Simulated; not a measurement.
Reaction (formal exchange of groups at a Ge–F bond): `[F][GeH]1[CH2][O]1` + BH₃ → `[BH2][GeH]1[CH2][O]1` + H–F

Gas-phase electronic energies from the program, PBE0-D4/def2-TZVP geometries. CBS: MP2 limit from def2 TZ/QZ plus the TZ coupled-cluster correction, frozen cores. This one scheme is used for every species. DFT in def2-TZVPP. For Ge outer-core shells are correlated without core-valence functions, which leaves a few kJ/mol of doubt a bond. Scalar relativity is left out up to krypton.

`[F][GeH]1[CH2][O]1`:

Cartesian coordinates in Å:
```
F 0.476 -0.238 2.177
Ge 0.354 0.512 0.625
C -0.166 -0.549 -0.840
O -1.229 0.166 -0.167
H 0.733 1.974 0.778
H 0.022 -0.235 -1.866
H -0.191 -1.630 -0.707
```

BH₃:

```xyz
4

B     0.000    0.000    0.000
H     0.185   -0.914   -0.745
H    -1.105    0.251    0.374
H     0.920    0.663    0.371
```

`[BH2][GeH]1[CH2][O]1`:

```xyz
9

B    -0.943   -1.568    0.392
Ge    0.030    0.150    0.712
C     0.605    1.172   -0.843
O     1.568    0.324   -0.323
H    -0.698   -2.164   -0.610
H    -1.792   -1.948    1.138
H     0.264    0.883    2.034
H     0.206    0.911   -1.823
H     0.759    2.241   -0.678
```

H–F:

Z-matrix (Å, degrees):
```
F
H 1 0.920
```

CCSD(T)/CBS gives +6.3 kcal/mol.

(1) Another level gave +7.5 kcal/mol. Which?
A. PBE-D4/def2-TZVPP
B. BHLYP/def2-TZVPP
C. RPA@PBE/def2-TZVPP
D. r2SCAN0-D4/def2-TZVPP

Largest T1 diagnostic among the species: 0.018.

## Answers

(1) D. r2SCAN0-D4 7.5, PBE-D4 3.0, RPA@PBE/def2-TZVPP 8.5, BHLYP 12.2 kcal/mol.

The D4 term adds −1.0 kcal/mol with B3LYP and −0.6 kcal/mol with PBE0; it sums over pairs of atoms, weighted by their polarisabilities, and B3LYP, whose exchange is more repulsive, gets the larger term. In def2-TZVPP, CCSD(T) changes the Hartree–Fock value by −10.4 kcal/mol (the triples alone add −1.5 kcal/mol) and MP2 changes it by −10.1 kcal/mol.

B3LYP here is the variant with VWN-RPA as its local correlation; programs differ in this.

CCSD(T)/CBS has its own doubt, a few kJ/mol and more with outer-core shells, so smaller differences from it don't rank the levels.

Wall times of runs on species here (2 to 9 atoms): PBE-D4/def2-TZVPP single point (4 runs), 0.2 to 3.9 s each; PBE0-D4/def2-TZVPP single point (4 runs), 0.15 to 4.2 s each; r2SCAN0-D4/def2-TZVPP single point (4 runs), 0.45 to 7.5 s each; PBE0-D4/def2-TZVP relaxation (4 runs), 0.76 to 62 s each; CCSD(T)/def2-TZVPP single point (4 runs), 0.25 s to 3 min each; PBE0-D4/def2-TZVP vibrational analysis (4 runs), 1.2 s to 3 min each. They ran on 2 threads of Arm Neoverse V1 (where recorded). Some hosts were shared with other jobs. The program was a development build.
